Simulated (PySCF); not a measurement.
Compound: C₈H₈F₂.
SMILES with atom numbers: `[F:1][CH:2]([F:3])[C:4]1=[CH:5][CH:6]=[CH:7][C:8]12[CH2:9][CH2:10]2` (hydrogens: H11 on C2; H12 on C5; H13 on C6; H14 on C7; H15, H16 on C9; H17, H18 on C10)

All values: CAM-B3LYP/def2-SVPD (PySCF, non-relativistic), on one gas-phase PBE0-D3(BJ)/def2-SVP geometry that isn't relaxed in the solvent. The solvent is an IEF-PCM continuum (van der Waals radii × 1.2). Specific hydrogen bonds and non-electrostatic terms are outside this model.

Gas phase at CAM-B3LYP/def2-SVPD: HOMO -7.94 eV, LUMO -0.12 eV, dipole 1.78 D.

Question: What does the continuum do to the energy, the frontier levels and the dipole at CAM-B3LYP/def2-SVPD in acetonitrile and dimethylsulfoxide?

Answer: 
| solvent | ε | E(solvent) − E(gas) (kJ/mol) | polarisation term (kJ/mol) | distortion of the solute (kJ/mol) | HOMO (eV) | LUMO (eV) | dipole (D) |
| --- | --- | --- | --- | --- | --- | --- | --- |
| acetonitrile | 35.69 | -19.43 | -22.16 | 2.73 | -7.88 | -0.03 | 2.21 |
| dimethylsulfoxide | 46.83 | -19.67 | -22.48 | 2.81 | -7.88 | -0.03 | 2.21 |

Polarisation term: ½ Σ q·V over the induced surface charges. Distortion: the rise of the solute's own energy as its density leaves the gas-phase optimum. From acetonitrile to dimethylsulfoxide the lowering changes by a factor 1.01, Onsager's factor (ε − 1)/(2ε + 1) by 1.01 and ε itself by 1.3.

Question: Which radius a makes the point-dipole formula ΔE = −[(ε − 1)/(2ε + 1)]·μ²/a³ give the value in dimethylsulfoxide, with the gas-phase dipole?

Answer: μ = 0.700 au and |ΔE| = 0.00749 Eh give a = 1.67 Å; the farthest nucleus lies 3.36 Å from the centroid of the nuclei, so such a sphere wouldn't even hold the nuclei. The formula assumes a rigid point dipole at the centre of a sphere.

Question: How does the static polarisability (CAM-B3LYP/def2-SVPD, frozen core, with the continuum's full static response) change?

Answer: 
```tsv
medium	isotropic (au)	principal values (au)	⟨r²⟩ of the electrons (bohr²)
gas	91.1	68.2, 95.2, 110.0	1287.5
acetonitrile	125.9	95.2, 127.6, 154.9	1286.2
dimethylsulfoxide	126.4	95.7, 128.0, 155.5	1286.2
```

The isotropic value in dimethylsulfoxide is 1.39 times the gas-phase one; no cavity-field correction is applied. ⟨r²⟩ is taken about the centre of nuclear charge.

The values belong to the conformer `[F:1][CH:2]([F:3])[C:4]1=[CH:5][CH:6]=[CH:7][C:8]12[CH2:9][CH2:10]2`: F1–C2–C4–C5 119°.

Time and hardware: 3 timed runs behind this (TDDFT CAM-B3LYP/def2-SVPD; inputs of 18 atoms) needed 1.9 to 2.6 min of wall time each, on one thread of Arm Neoverse N1. The hosts were shared with other jobs, which can slow a run.
